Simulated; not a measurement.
Abridged output of a molecular run:

```
Functional definition: HF
1442 factors; integrals over basis functions are off by at most 1.2e-3 eV
mean field evaluation 1: about -36002.6640 eV, gradient 3.8e1 eV
mean field evaluation 2: about -36002.9649 eV, gradient 3.8e1 eV
mean field evaluation 4: about -36005.9375 eV, gradient 3.6e0 eV
mean field evaluation 8: about -36005.9915 eV, gradient 2.4e-1 eV
mean field -36005.99178811 eV, -1323.1957924751 hartree, gradient 2.9e-6 eV, S^2 0.000000; 0 other end points of the search recorded, 0 dependent functions left out
17 core orbitals not correlated: weight in the atoms' cores, before any rotation towards them, 1.000 or more for the frozen orbitals, at most 0.000 for the correlated occupied ones
reference -36005.99178811 eV, -1323.1957924751 hartree; 16, 16 occupied and 211, 211 virtual orbitals, 1442 factors
second order -24.74733263 eV of doubles, -0.00000000 eV of singles
cycle   1  -25.49904020 eV  change   -7.5e-1 eV  update   9.7e-2
cycle   2  -26.05163887 eV  change   -5.5e-1 eV  update   2.7e-2
cycle   3  -26.16236552 eV  change   -1.1e-1 eV  update   1.3e-2
cycle   4  -26.15223437 eV  change    1.0e-2 eV  update   2.7e-3
cycle   5  -26.15156151 eV  change    6.7e-4 eV  update   1.1e-3
cycle   6  -26.15188041 eV  change   -3.2e-4 eV  update   3.1e-4
cycle   7  -26.15174557 eV  change    1.3e-4 eV  update   1.2e-4
cycle   8  -26.15173930 eV  change    6.3e-6 eV  update   3.7e-5
perturbative correction -1.05907470 eV, -0.0389202775 hartree
Total energy: -36033.20260211 eV, -1324.1957714454 hartree
```

Its atoms:

Z-matrix (Å, degrees):
```
Si
Cl 1 2.051
C 1 1.876 2 107.3
O 1 1.628 2 111.9 3 -121.4
H 1 1.476 2 108.4 3 120.8
Cl 3 1.787 1 108.7 2 -72.4
H 3 1.091 1 111.2 2 169.6
H 3 1.090 1 112.6 2 47.0
H 4 0.961 1 116.5 2 70.6
```

(1) Which basis set was used?
A. def2-TZVPP
B. cc-pV(Q+d)Z
C. def2-SVPD
D. def2-SVP

(2) Write the keys of the input that set method, charge and spin (a neutral closed shell needs none for the last two).

Answers

(1) A. It gives 244 functions.

(2) 
```yaml
correlation: {method: ccsd_t}
```

Wall time of a run on this molecule (9 atoms): CCSD(T)/def2-TZVPP single point, 3.4 min. It ran on 4 threads of Arm Neoverse N1. The host was shared, so the time is rough. The program was a development build.
